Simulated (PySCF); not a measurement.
Input and output

Tl(CCH)3 (singlet). PySCF 2.14.0, RKS CAM-B3LYP, Tl def2-SVP with ECP60, C def2-SVP, H def2-SVP; non-relativistic Hamiltonian with scalar-relativistic core potentials where named; density fitting; no spin-orbit coupling. Purpose: singlet excitations, Tamm-Dancoff CAM-B3LYP.

```python
mol = gto.M(atom='''
Tl    -0.00000    -0.00000    -0.77229
C      2.13177    -0.00002    -0.77179
C      3.36130    -0.00002    -0.77078
H      4.44432    -0.00003    -0.76933
C     -1.06587     1.84618    -0.77179
C     -1.68063     2.91099    -0.77078
H     -2.22213     3.84891    -0.76933
C     -1.06590    -1.84616    -0.77179
C     -1.68067    -2.91096    -0.77078
H     -2.22219    -3.84888    -0.76933''',
    basis={'Tl': 'def2-SVP', 'C': 'def2-SVP', 'H': 'def2-SVP'},
    ecp={'Tl': 'def2-SVP'},
    charge=0, spin=0)
mf = dft.RKS(mol, xc='CAMB3LYP')
mf.grids.atom_grid = (50, 194)
mf = mf.density_fit()  # fitting sets: Tl def2-universal-JKFIT, C def2-universal-JKFIT, H def2-universal-JKFIT
mf.conv_tol = 1e-08; mf.max_cycle = 55
mf.kernel(dm0)  # dm0: converged density of the relaxed state
td = mf.TDA(); td.nstates = 8; td.kernel()
```

Run from Python with OMP_NUM_THREADS=2; the lines above give its settings. Where DIIS fails, smearing, a level shift and second-order steps follow.
It took 110 s on 2 threads of Arm Neoverse V1, with other jobs on the host, from an already converged density.

Question: Where do the frontier levels lie, over both spins?

Answer: HOMO -9.37 eV, LUMO -1.28 eV. 

Question: What are the Mulliken charges and spins?

Answer: 
```
atom  charge (e)  spin (e)
 Tl1       0.368     0.000
  C2       0.120     0.000
  C3      -0.272     0.000
  H4       0.030     0.000
  C5       0.120     0.000
  C6      -0.272     0.000
  H7       0.030     0.000
  C8       0.120     0.000
  C9      -0.272     0.000
 H10       0.030     0.000
```

Question: Which singlet excitations follow (Tamm-Dancoff, 8 states)?

Answer: 
```tsv
state	eV	oscillator strength
1	4.85	0.0000
2	4.85	0.0000
3	4.93	0.0000
4	5.38	0.0935
5	5.38	0.0935
6	5.76	0.0000
7	6.53	0.0000
8	6.55	0.0000
```

The geometry was relaxed with PBE (Tl def2-SVP with ECP60, C def2-SVP, H def2-SVP).
